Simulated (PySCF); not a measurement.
Gas-phase reaction: CF3Br + F2 = BrF + CF4

Energies from PySCF (xtb for GFN2), thermal terms from the rigid-rotor harmonic-oscillator model, ideal gas at 1 bar. † marks an energy on the PBE0/def2-TZVP geometry and frequencies; other levels use their own. CCSD(T) freezes the core. All species are closed-shell singlets. Br: all electrons, no relativistic terms. CCSD(T) isn't extrapolated to the basis-set limit.

CCSD(T)/def2-SVP† gives ΔH°(298 K) = -340 kJ.

Question: What do GFN2-xTB, ωB97X-V/def2-TZVP†, PBE0/def2-QZVP† give?

Answer: GFN2-xTB: -297 kJ; ωB97X-V/def2-TZVP†: -340 kJ; PBE0/def2-QZVP†: -345 kJ. For scale, ΔH°(298 K) is -340 kJ at this level, -342 kJ at ωB97M-V/def2-TZVP†, and runs from -397 to -297 kJ over the 20 levels computed.
